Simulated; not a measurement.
Start from `CCB(O)S` and change one atom or group to get `CCB(S)O[SiH3]`.

PBE0-D4/def2-TZVP geometries, multiplicity 1. Each molecule was computed in one conformer, which needn't be the lowest.

| property | `CCB(O)S` |
| --- | --- |
| LUMO energy (PBE/def2-TZVPP) / eV | -0.73 |
| HOMO energy (PBE0/def2-TZVPP) / eV | -7.61 |
| LUMO energy (B3LYP/def2-TZVPP) / eV | -0.16 |
| HOMO–LUMO gap (PBE/def2-TZVPP) / eV | 5.64 |
| HOMO–LUMO gap (B3LYP/def2-TZVPP) / eV | 7.20 |
| HOMO–LUMO gap (PBE0/def2-TZVPP) / eV | 7.79 |

What does the change do to each property? (Estimate.)

Computed: 
```json
{"property": "LUMO energy (PBE/def2-TZVPP) / eV", "`CCB(S)O[SiH3]`": "-0.94", "shift": "-0.21"}
{"property": "HOMO energy (PBE0/def2-TZVPP) / eV", "`CCB(S)O[SiH3]`": "-7.61", "shift": "0.00"}
{"property": "LUMO energy (B3LYP/def2-TZVPP) / eV", "`CCB(S)O[SiH3]`": "-0.30", "shift": "-0.14"}
{"property": "HOMO–LUMO gap (PBE/def2-TZVPP) / eV", "`CCB(S)O[SiH3]`": "5.45", "shift": "-0.19"}
{"property": "HOMO–LUMO gap (B3LYP/def2-TZVPP) / eV", "`CCB(S)O[SiH3]`": "7.06", "shift": "-0.14"}
{"property": "HOMO–LUMO gap (PBE0/def2-TZVPP) / eV", "`CCB(S)O[SiH3]`": "7.54", "shift": "-0.25"}
```

B3LYP here is the variant with VWN-RPA as its local correlation; programs differ in this.

Positive LUMOs are unbound, so they and the gaps depend on the basis.

Wall times of runs on species here (12 to 15 atoms): PBE0-D4/def2-TZVPP single point (2 runs), 2 to 3.1 s each on 2 to 4 threads, plus one NVIDIA H100 GPU for one of the runs; PBE0-D4/def2-TZVP vibrational analysis, 3 min on 4 threads. They ran on AMD EPYC 7R13 or Arm Neoverse V1. The hosts and some GPUs were shared, and the program was a development build.
